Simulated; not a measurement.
Spin polarisation of the 5f7 shell in the americium ion Am+. Start: [Rn] 5f(up 3.5, down 3.5) 7s(up 0.5, down 0.5); electrons of 5f are moved from spin down to spin up, other shells keep equal spins. All-electron calculation, scalar-relativistic Kohn-Sham, SCAN, spin-polarised, spherical densities, finite nucleus; meta-GGA in the generalised Kohn-Sham scheme; Fermi nuclear charge, rms radius of each element as measured or else 0.836 A^(1/3) + 0.57 fm. Program: a radial shooting solver on a logarithmic mesh with Libxc functionals. Estimate the energy gained and the exchange splitting at a moment of 5 Bohr magnetons.

Answer. At moment 5 the spin-polarisation energy is -3.539 eV and the 5f exchange splitting 2.994 eV, that is 0.599 eV per Bohr magneton; E = -I m^2/4 would give I = 0.566 eV.

Of two timed runs behind this, the shorter took 0.33 s of wall time and the longer 1.1 s, on one thread (processor not recorded).
